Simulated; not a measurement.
Task: All-electron atom: Rn13+ in [Kr] 4d10 4f14 5s1 5p6 5d6 (not the ground configuration). Calculated with a radial shooting solver on a logarithmic mesh with Libxc functionals: scalar-relativistic Kohn-Sham, BLYP, spin-polarised, spherical densities, finite nucleus; open shells are filled with parallel spins first (spin-orbit coupling, left out, can overturn this in heavy ions); Fermi nuclear charge, rms radius 5.6915 fm. Some entries of the table are withheld. Estimate them.

orbital,occ.,eigenvalue (eV),r(max) (bohr)
1s up,1,-98805.66,0.009128
1s down,1,-98805.35,0.009128
2s up,1,-18193.09,0.05342
2s down,1,-18192.15,0.05342
2p up,3,-15471.44,0.04490
2p down,3,-15470.63,0.04490
3s up,1,-4642.124,0.1508
3s down,1,-4641.618,0.1508
3p up,3,-3872.100,0.1519
3p down,3,-3871.560,0.1519
3d up,5,-3132.868,0.1238
3d down,5,-3132.115,0.1238
4s up,1,-1286.165,0.3372
4s down,1,-1285.125,0.3373
4p up,3,-1033.506,0.3573
4p down,3,-1032.474,0.3574
4d up,5,-755.5856,0.3615
4d down,5,-754.3673,0.3616
4f up,7,-452.5832,0.3196
4f down,7,-451.1732,0.3195
5s up,1,-428.1916,0.7118
5s down,0,-422.9008,0.7094
5p up,3,-350.1903,(1)
5p down,3,-344.4781,(2)
5d up,5,(3),0.8840
5d down,1,(4),0.8837

Result: 
(1) 5p up r(max) (bohr): 0.7840
(2) 5p down r(max) (bohr): 0.7819
(3) 5d up eigenvalue (eV): -260.0793
(4) 5d down eigenvalue (eV): -254.4453

Time and hardware: the calculation behind this needed 0.28 s (wall time) on one thread (processor not recorded).
